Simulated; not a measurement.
Results of a calculation; reference values are marked as such.
Task: Valence configurations of Ra I (all share [Rn]). Code: a radial shooting solver on a logarithmic mesh with Libxc functionals. Model: Dirac Kohn-Sham, PBE, spin-unpolarised, spherical densities, point nucleus; open shells are shared between the two j in proportion to 2j + 1. Order these by energy: 7s2; 5f1 7s1; 6d0.5 7s1.5; 6d2; 5f0.5 6d1 7s0.5; 5f0.5 7s1.5; 6d1 7s1; 7s1.5 7p0.5; 6d1.5 7s0.5.

Result: From the lowest, in eV above it: 7s2 0.000; 6d0.5 7s1.5 0.989; 7s1.5 7p0.5 1.135; 5f0.5 7s1.5 1.976; 6d1 7s1 1.983; 6d1.5 7s0.5 2.980; 5f0.5 6d1 7s0.5 3.829; 6d2 3.976; 5f1 7s1 4.440. NIST lists [Rn] 7s2 as the ground configuration; this level of theory agrees among the configurations tried. The energies are those of spherical spin-averaged densities, not of single terms.

Timing: 9 timed runs behind this needed 0.21 to 0.57 s of wall time each (median 0.23 s), on one thread (processor not recorded).
